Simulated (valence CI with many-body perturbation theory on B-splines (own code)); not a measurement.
**Valence orbitals of Ts¹¹⁰⁺**

Calculated by valence CI with perturbative core correlation (CI+MBPT): five valence electrons over a frozen Dirac-Fock core [He], radial functions for each j: 11 s, 11 p, 10 d, 8 f, 5 g, 2 h, with the one-electron correlation potential Σ1, the two-electron term Σ2, the three-electron term Σ3, Breit, model QED; selected CI, second order for the rest, scaled by the run's own slope (own B-spline code, finite nucleus).

The last digits are not significant, and no measured levels were compared; by estimate large intervals hold to a few tenths of a per cent, small ones and those within an open d or f shell to about a per cent. Among the levels kept, up to 5200 cm⁻¹ of a level comes from second order outside the variational space, and about a tenth of that is noise between levels of different J, which matters for small intervals. The start configuration was taken from a lighter ion of the sequence.

These are the spectroscopic orbitals of the CI (the correlating ones are not listed), shaped by the core and the other valence electrons. h is the expectation value of the core's Dirac-Fock operator, without the valence repulsion; Σ1 is computed up to l = 3 at one energy for each symmetry, that of its lowest orbital but kept below the first core excitation, so for empty shells it is not the orbital's own correlation shift; Breit and QED include the response of the core, and the two lowest orbitals of each symmetry also the frequency dependence of Breit exchange, which makes a step in that column.

| Orbital | h (hartree) | Σ1 (cm⁻¹) | Breit (cm⁻¹) | QED (cm⁻¹) | ⟨r⟩ (bohr) |
| --- | --- | --- | --- | --- | --- |
| 2s1/2 | -2301.6 | -3125 | 722401 | 1059843 | 0.03607 |
| 3s1/2 | -950.67 | -885 | 186788 | 288631 | 0.09049 |
| 4s1/2 | -507.23 | -350 | 69740 | 112970 | 0.1722 |
| 5s1/2 | -313.12 | -171 | 33593 | 54924 | 0.2809 |
| 6s1/2 | -211.93 | -95.8 | 18636 | 30617 | 0.4167 |
| 7s1/2 | -152.76 | -58.7 | 11380 | 18748 | 0.5794 |
| 2p1/2 | -2296.2 | -13593 | 1545453 | 316658 | 0.02738 |
| 3p1/2 | -949.63 | -3393 | 364701 | 63237 | 0.08217 |
| 4p1/2 | -506.88 | -1304 | 127394 | 23475 | 0.1641 |
| 5p1/2 | -312.96 | -630 | 60641 | 11198 | 0.2731 |
| 6p1/2 | -211.84 | -350 | 33446 | 6188 | 0.4092 |
| 7p1/2 | -152.71 | -214 | 20356 | 3771 | 0.5722 |
| 2p3/2 | -1735.2 | -2265 | 220748 | 200999 | 0.04094 |
| 3p3/2 | -782.84 | -618 | 69578 | 53475 | 0.1025 |
| 4p3/2 | -438.4 | -251 | 49441 | 21557 | 0.1917 |
| 5p3/2 | -278.76 | -126 | 25055 | 10749 | 0.3080 |
| 6p3/2 | -192.44 | -71.5 | 14365 | 6111 | 0.4515 |
| 7p3/2 | -140.68 | -44.6 | 8981 | 3802 | 0.6217 |
| 3d3/2 | -781.71 | -227 | 8462 | 6068 | 0.08543 |
| 4d3/2 | -437.93 | -107 | 4807 | 4002 | 0.1749 |
| 5d3/2 | -278.52 | -56.6 | 2119 | 2329 | 0.2915 |
| 6d3/2 | -192.3 | -33.3 | 1284 | 1423 | 0.4353 |
| 7d3/2 | -140.6 | -21.1 | 828 | 922 | 0.6058 |
| 3d5/2 | -749.04 | -138 | 2150 | 15943 | 0.09103 |
| 4d5/2 | -423.93 | -63.2 | 1251 | 7857 | 0.1819 |
| 5d5/2 | -271.34 | -33.5 | 655 | 4254 | 0.3000 |
| 6d5/2 | -188.16 | -19.6 | 401 | 2525 | 0.4453 |
| 7d5/2 | -137.99 | -12.5 | 261 | 1613 | 0.6174 |
| 4f5/2 | -423.8 | -13.3 | 42.0 | -1412 | 0.1554 |
| 5f5/2 | -271.28 | -7.9 | 35.5 | -630 | 0.2737 |
| 6f5/2 | -188.12 | -4.9 | 17.9 | -333 | 0.4191 |
| 7f5/2 | -137.97 | -3.2 | 12.6 | -197 | 0.5915 |
| 4f7/2 | -417.42 | -11.0 | 12.5 | 1540 | 0.1591 |
| 5f7/2 | -267.98 | -6.4 | 10.6 | 874 | 0.2779 |
| 6f7/2 | -186.21 | -3.9 | 5.5 | 533 | 0.4240 |
| 7f7/2 | -136.76 | -2.6 | 3.9 | 346 | 0.5970 |
| 5g7/2 | -267.97 |  | 0.2 | -505 | 0.2420 |
| 6g7/2 | -186.2 |  | 0.2 | -292 | 0.3881 |
| 7g7/2 | -136.76 |  | 0.1 | -183 | 0.5613 |
| 5g9/2 | -266.06 |  | 0.0 | 402 | 0.2448 |
| 6g9/2 | -185.09 |  | 0.1 | 237 | 0.3912 |
| 7g9/2 | -136.06 |  | 0.0 | 151 | 0.5647 |
| 6h9/2 | -185.09 |  |  |  | 0.3462 |
| 6h11/2 | -184.36 |  |  |  | 0.3484 |

Among the shells of the start configuration 2s2 2p3, Σ1 is largest in size for 2p1/2, where it is 0.0027 % of h.

Lowest root of each symmetry, sizes in configuration state functions:

```tsv
J	Parity	Roots	Reference	Variational	Second order	Change by selected CI (cm⁻¹)	Change by second order (cm⁻¹)
1/2	even	15	78	31992	185126	-97706	-777
3/2	even	19	117	31991	442273	-98009	-2721
5/2	even	16	116	31991	566262	-85481	-2640
7/2	even	8	80	31986	542570	-104676	-1380
9/2	even	5	50	31999	268198	-105556	-488
1/2	odd	14	82	31998	196290	-79461	-865
3/2	odd	20	126	31995	462638	-114884	-1354
5/2	odd	14	113	31997	583779	-72589	-2941
7/2	odd	9	79	31992	598154	-105080	-1677
9/2	odd	3	40	31991	354611	-105830	-170
11/2	odd	2	18	31991	114033	-105975	-23
```

Timing: the calculation behind this took 62 s of wall time on one thread of Intel Xeon Platinum 8488C (Sapphire Rapids). The host was shared with other jobs, which can slow a run.
